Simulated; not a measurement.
Results of a calculation; reference values are marked as such.
All-electron atom: Sg3+ in [Rn] 5f14 6d3.

Code: a radial shooting solver on a logarithmic mesh with Libxc functionals. Model: Dirac Kohn-Sham, Slater X-alpha with alpha = 0.972, spin-unpolarised, spherical densities, point nucleus; open shells are shared between the two j in proportion to 2j + 1.

Energy parts (hartree):
| part | energy |
|---|---|
| total | -41069.7035 |
| kinetic | 56177.8040 |
| electron-nucleus | -111216.5767 |
| Hartree | 14846.8267 |
| exchange | -877.7575 |

Orbitals (lengths in bohr, moments of r in powers of bohr):
orbital  occ.  eigenvalue (hartree)      <r^2>  small-component weight
1s1/2       2             -6118.862  0.0001683                1.81e-01
2s1/2       2             -1215.161   0.002416                4.41e-02
2p1/2       2             -1177.032   0.001600                4.42e-02
2p3/2       4             -880.7934   0.002750                3.47e-02
3s1/2       2             -321.9657    0.01582                1.54e-02
3p1/2       2             -304.6723    0.01397                1.54e-02
3p3/2       4             -233.7480    0.01994                1.25e-02
3d3/2       4             -208.2281    0.01467                1.25e-02
3d5/2       6             -195.3080    0.01620                1.18e-02
4s1/2       2             -90.08731    0.07136                5.92e-03
4p1/2       2             -81.97464    0.06989                5.81e-03
4p3/2       4             -62.13099    0.09442                4.72e-03
4d3/2       4             -49.87467    0.09040                4.50e-03
4d5/2       6             -46.48940    0.09757                4.26e-03
4f5/2       6             -30.30797    0.08515                3.92e-03
4f7/2       8             -29.32872    0.08835                3.82e-03
5s1/2       2             -22.88091     0.2822                2.16e-03
5p1/2       2             -19.40636     0.2968                2.05e-03
5p3/2       4             -13.96172     0.4005                1.61e-03
5d3/2       4              -9.00328     0.4649                1.38e-03
5d5/2       6              -8.20941     0.5043                1.28e-03
5f5/2       6              -2.51619     0.8053                8.42e-04
5f7/2       8              -2.37071     0.8487                8.05e-04
6s1/2       2              -4.63043      1.263                5.80e-04
6p1/2       2              -3.49078      1.496                4.89e-04
6p3/2       4              -2.49813      2.170                3.37e-04
6d3/2     1.2              -1.24887      3.768                1.89e-04
6d5/2     1.8              -1.16821      4.160                1.70e-04

The highest occupied level is 6d5/2 at -31.789 eV. Summed over all electrons, <r^2> = 48.61 bohr^2, which gives a Langevin (diamagnetic) susceptibility term of -38.5 x 10^-6 cm^3/mol. The density falls to 0.001 e/bohr^3 at r = 3.50 bohr.

The run behind this took 0.29 s (wall time) on one thread (processor not recorded).
